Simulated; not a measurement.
A set of 12 reactions (group exchange), with CCSD(T)/CBS values in kJ/mol:

```json
{"reaction": "`CC([SeH])[TeH]` + `[F][GaH][F]` → `[F][Ga]([F])[SeH]` + `CC[TeH]`", "ΔE": "-135.8"}
{"reaction": "`N[SiH](N)O` + `NCN[SiH2]N` → `N[SiH2]N[SiH](N)O` + `NCN`", "ΔE": "-18.2"}
{"reaction": "`Cl[CH2][SnH3]` + `CC1=CC1` → `CC1=C[CH]1[SnH3]` + `CCl`", "ΔE": "-3.1"}
{"reaction": "`C[S][SnH3]` + `CC(F)Cl` → `C[C](F)(Cl)[SnH3]` + CH₃SH", "ΔE": "92.8"}
{"reaction": "`N=C(F)C=O` + `CNBS` → `CNB(S)C=O` + `N=CF`", "ΔE": "-16.6"}
{"reaction": "`[SeH][SiH]1BS1` + `N=C[SiH3]` → `N=C[SiH2][SeH]` + `B1[SiH2]S1`", "ΔE": "0.4"}
{"reaction": "`C=C[CH2][Al]([F])[Cl]` + SiH₄ → `[F][Al]([SiH3])[Cl]` + `C=CC`", "ΔE": "-8.3"}
{"reaction": "`C=[N][GeH]([F])[Cl]` + `CC` → `C[CH2][GeH]([F])[Cl]` + `C=N`", "ΔE": "14.7"}
{"reaction": "`CC#C[O][GeH3]` + `[CH3][GeH]([F])[Cl]` → `[F][GeH]([Cl])[GeH3]` + `CC#COC`", "ΔE": "95.8"}
{"reaction": "`[CH3][Ge]([F])([F])[C]#N` + `CCC(=O)OC` → `CCOC(=O)CC` + `N#[C][GeH]([F])[F]`", "ΔE": "47.3"}
{"reaction": "`CO[Si](N)(F)F` + `C=CC(F)F` → `C=C[Si](N)(F)OC` + `FC(F)F`", "ΔE": "160.1"}
{"reaction": "`[NH2][GaH][SiH2][SiH3]` + `FBr` → `[NH2][GaH][Br]` + `F[SiH2][SiH3]`", "ΔE": "-473.5"}
```

Program: an electronic-structure code. Geometries: PBE0-D4/def2-TZVP. ΔE: electronic, gas phase. CCSD(T)/CBS adds triple-zeta CCSD(T) − MP2 to the extrapolated MP2 energy (def2 sets, frozen cores). This one scheme is used for every species. Functionals use def2-TZVPP. B3LYP here is the variant with VWN-RPA as its local correlation; programs differ in this. Elements past krypton have def2 core potentials. For Br, Ga, Ge, Se, Sn, Te outer-core shells are correlated without core-valence functions, which leaves a few kJ/mol of doubt a bond. Scalar relativity is left out up to krypton. Each species was taken in one conformer, which may not be the lowest.

(1) Give the mean, mean absolute and largest difference (level minus CCSD(T)/CBS, kJ/mol) for: PBE-D4, PBE0-D4, B3LYP-D4, ωB97X-V, PBE, PBE0, B3LYP, HF/def2-TZVPP, SCS-MP2/def2-TZVPP, CCSD/def2-TZVPP, CCSD(T)/def2-TZVPP, SCS-MP2/def2-QZVPP, HF/CBS(def2), CCSD/CBS(def2). (Estimate.)

The largest T1 diagnostic in the set is 0.017, for `B1[SiH2]S1` (customary mark 0.02).

CCSD(T)/CBS is a level of theory with its own doubt, and the functionals carry their triple-zeta basis error, so these figures describe this set and don't rank the functionals.

Results:

(1) Computed: 
```json
{"level": "PBE-D4", "mean": "-0.1", "mean absolute": "9.0", "largest": "48.6"}
{"level": "PBE0-D4", "mean": "-1.0", "mean absolute": "5.9", "largest": "20.4"}
{"level": "B3LYP-D4", "mean": "-0.2", "mean absolute": "4.9", "largest": "19.0"}
{"level": "ωB97X-V", "mean": "0.0", "mean absolute": "3.4", "largest": "-9.9"}
{"level": "PBE", "mean": "0.1", "mean absolute": "9.1", "largest": "45.0"}
{"level": "PBE0", "mean": "-0.8", "mean absolute": "6.6", "largest": "17.1"}
{"level": "B3LYP", "mean": "0.0", "mean absolute": "6.5", "largest": "13.4"}
{"level": "HF/def2-TZVPP", "mean": "-2.6", "mean absolute": "13.8", "largest": "-54.6"}
{"level": "SCS-MP2/def2-TZVPP", "mean": "1.2", "mean absolute": "4.0", "largest": "-12.4"}
{"level": "CCSD/def2-TZVPP", "mean": "-0.7", "mean absolute": "2.4", "largest": "-6.7"}
{"level": "CCSD(T)/def2-TZVPP", "mean": "-0.2", "mean absolute": "2.1", "largest": "-6.8"}
{"level": "SCS-MP2/def2-QZVPP", "mean": "1.5", "mean absolute": "4.1", "largest": "-13.5"}
{"level": "HF/CBS(def2)", "mean": "-1.9", "mean absolute": "13.9", "largest": "-52.0"}
{"level": "CCSD/CBS(def2)", "mean": "-0.6", "mean absolute": "2.4", "largest": "-9.1"}
```

Wall-clock times of runs on species here (2 to 17 atoms): PBE-D4/def2-TZVPP single point (48 runs), 0.4 to 8.5 s each on 2 to 4 threads, plus one NVIDIA H100 GPU for 4 of the runs; B3LYP-D4/def2-TZVPP single point (48 runs), 0.5 to 14 s each on 2 to 4 threads, plus one NVIDIA H100 GPU for 4 of the runs; wB97X-V/def2-TZVPP single point (48 runs), 0.9 to 23 s each on 2 to 4 threads, plus one NVIDIA H100 GPU for 4 of the runs; PBE0-D4/def2-TZVP relaxation (48 runs), 2 to 82 s each on 2 to 4 threads, plus one NVIDIA H100 GPU for 7 of the runs; CCSD(T)/def2-QZVPP single point (11 runs), 3.2 s to 5.7 min each on 2 to 4 threads, plus one NVIDIA H100 GPU for 3 of the runs; PBE0-D4/def2-TZVP vibrational analysis (35 runs), 7 s to 4.3 min each on 2 to 4 threads, plus one NVIDIA H100 GPU for one of the runs. They ran on various AMD EPYC, Arm Neoverse and Intel Xeon processors (where recorded). Some hosts and some GPUs were shared, and the program was a development build.
